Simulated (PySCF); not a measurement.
Consider `[S-]c1ccc(-c2cccs2)o1` ([C8H5OS2]-). Coordinates in Å; atoms count from 1 in this order:
```
S    -3.7736    0.7002    2.1050
C    -2.7349    0.2516    0.8633
C    -2.9602   -0.2557   -0.4299
C    -1.7105   -0.4521   -1.0408
C    -0.7493   -0.0668   -0.1228
C     0.6730   -0.0353   -0.1499
C     1.5456    0.3710    0.8539
C     2.9097    0.2684    0.4808
C     3.0976   -0.2090   -0.7909
S     1.5777   -0.5416   -1.5563
O    -1.3697    0.3548    1.0176
H    -3.9472   -0.4467   -0.8434
H    -1.5080   -0.8328   -2.0423
H     1.1784    0.7251    1.8165
H     3.7381    0.5417    1.1387
H     4.0295   -0.3847   -1.3250
```

Level of theory: ωB97X-D3(BJ)/ma-def2-SVP single points in PySCF, grid level 2; every species was optimised with PBE0-D3(BJ)/def2-SVP. The prefix ma- adds one diffuse s and one diffuse p function on all atoms but H. Zero-point and thermal terms (298.15 K, 1 bar) come from unscaled GFN2-xTB harmonic frequencies, with soft modes damped to free rotors in the entropy. These were taken at the GFN2-xTB minima.

Q: What are the vertical and the adiabatic detachment energy for forming the radical?

A: 2.33 eV vertical and 2.30 eV adiabatic, the latter with zero-point energy.

Q: Where does the unpaired spin of the relaxed radical sit?

A: S1 (sulfur) 0.54, C3 (aromatic carbon) 0.28, C5 (aromatic carbon) 0.28, C7 (aromatic carbon) 0.15 (intrinsic atomic orbital populations).

Q: What oxidation potential follows in acetonitrile (IEF-PCM), on the absolute scale?

A: In the gas phase ΔG of oxidation is 2.281 eV, and solvation is -231.6 kJ/mol for the parent and -29.8 kJ/mol for the product, so the absolute potential is 4.37 V. The solvent is electrostatics only, on gas-phase structures; the absolute scale refers to an electron at rest in vacuum.

Q: How far is −ε(HOMO) from the vertical value by ΔSCF?

A: −ε(HOMO) = 2.68 eV, which is 0.35 eV above the ΔSCF value.

Note: structures of the anions come from def2-SVP, which lacks diffuse functions; ma-def2-SVP is a small basis, whose errors can reach tens of kJ/mol.

The PySCF run behind this (16 atoms in its input) took 15 min on one thread of Intel Xeon at 2.7 GHz, with a peak memory of 0.96 GiB. The host was shared, so the time is rough.
